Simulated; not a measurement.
All-electron atom: the nobelium ion No25+ in [Xe] 4f14 5d9 (the NIST ground configuration).

Method: scalar-relativistic Kohn-Sham, LDA (Slater exchange, VWN5 correlation), spin-polarised, spherical densities, finite nucleus; open shells are filled with parallel spins first (spin-orbit coupling, left out, can overturn this in heavy ions); Fermi nuclear charge, rms radius 5.9 fm (estimated from 0.836 A^(1/3) + 0.57 fm); computed with a radial shooting solver on a logarithmic mesh with Libxc functionals.

Energy parts (eV):
total: -987645.54
kinetic: 1221460.51
electron-nucleus: -2505227.60
Hartree: 310468.86
exchange-correlation: -14347.31

Orbitals (lengths in bohr, moments of r in powers of bohr; <r^-3> diverges for s and p1/2):
| orbital | occ. | eigenvalue (eV) | <r> | <r^4> | <1/r> | <r^-3> |
|---|---|---|---|---|---|---|
| 1s up | 1 | -150478.2 | 0.01162 | 1.108e-07 | 149.7 | - |
| 1s down | 1 | -150478.2 | 0.01162 | 1.108e-07 | 149.7 | - |
| 2s up | 1 | -29841.47 | 0.04873 | 0.00001435 | 35.36 | - |
| 2s down | 1 | -29841.14 | 0.04873 | 0.00001435 | 35.36 | - |
| 2p up | 3 | -23900.08 | 0.04693 | 0.00001474 | 27.62 | 74650 |
| 2p down | 3 | -23899.78 | 0.04693 | 0.00001474 | 27.62 | 74650 |
| 3s up | 1 | -8251.100 | 0.1261 | 0.0005042 | 12.88 | - |
| 3s down | 1 | -8250.909 | 0.1261 | 0.0005041 | 12.88 | - |
| 3p up | 3 | -6638.931 | 0.1328 | 0.0006578 | 10.75 | 18890 |
| 3p down | 3 | -6638.732 | 0.1328 | 0.0006578 | 10.75 | 18890 |
| 3d up | 5 | -5457.210 | 0.1216 | 0.0005162 | 9.835 | 1886 |
| 3d down | 5 | -5456.938 | 0.1216 | 0.0005162 | 9.835 | 1886 |
| 4s up | 1 | -2679.690 | 0.2697 | 0.009589 | 5.669 | - |
| 4s down | 1 | -2679.364 | 0.2697 | 0.009588 | 5.669 | - |
| 4p up | 3 | -2153.019 | 0.2949 | 0.01408 | 4.834 | 5289 |
| 4p down | 3 | -2152.695 | 0.2949 | 0.01407 | 4.834 | 5288 |
| 4d up | 5 | -1701.863 | 0.3039 | 0.01702 | 4.363 | 492.9 |
| 4d down | 5 | -1701.492 | 0.3038 | 0.01700 | 4.363 | 492.9 |
| 4f up | 7 | -1253.885 | 0.2912 | 0.01629 | 4.033 | 115.2 |
| 4f down | 7 | -1253.513 | 0.2911 | 0.01627 | 4.034 | 115.2 |
| 5s up | 1 | -1079.333 | 0.5309 | 0.1353 | 2.716 | - |
| 5s down | 1 | -1078.160 | 0.5307 | 0.1352 | 2.718 | - |
| 5p up | 3 | -898.7906 | 0.5915 | 0.2104 | 2.345 | 1555 |
| 5p down | 3 | -897.4887 | 0.5914 | 0.2104 | 2.345 | 1556 |
| 5d up | 5 | -729.3929 | 0.6483 | 0.3127 | 2.070 | 135.9 |
| 5d down | 4 | -728.0719 | 0.6484 | 0.3130 | 2.070 | 135.9 |

The highest occupied level is 5d down at -728.07 eV. Summed over all electrons, <r^2> = 10.77 bohr^2, which gives a Langevin (diamagnetic) susceptibility term of -8.53 x 10^-6 cm^3/mol. The electron density at the nucleus is 1.628e+07 e/bohr^3 (large components only). The density falls to 0.001 e/bohr^3 at r = 1.56 bohr. Spin moment in Bohr magnetons: 1. For comparison, the ionisation energy in NIST's Atomic Spectra Database is 734 eV (theoretical). In exact Kohn-Sham theory the highest level is minus the ionisation energy, but local and semilocal functionals leave it too shallow, through self-interaction and a potential that decays too fast; potentials with the right tail come closer. The spin density at the nucleus is -37.14 e/bohr^3 (1s -2.62, 2s -11.14, 3s 1.26, 4s 5.34, 5s -29.99).

Time and hardware: the run behind this took 0.28 s on one thread (processor not recorded).
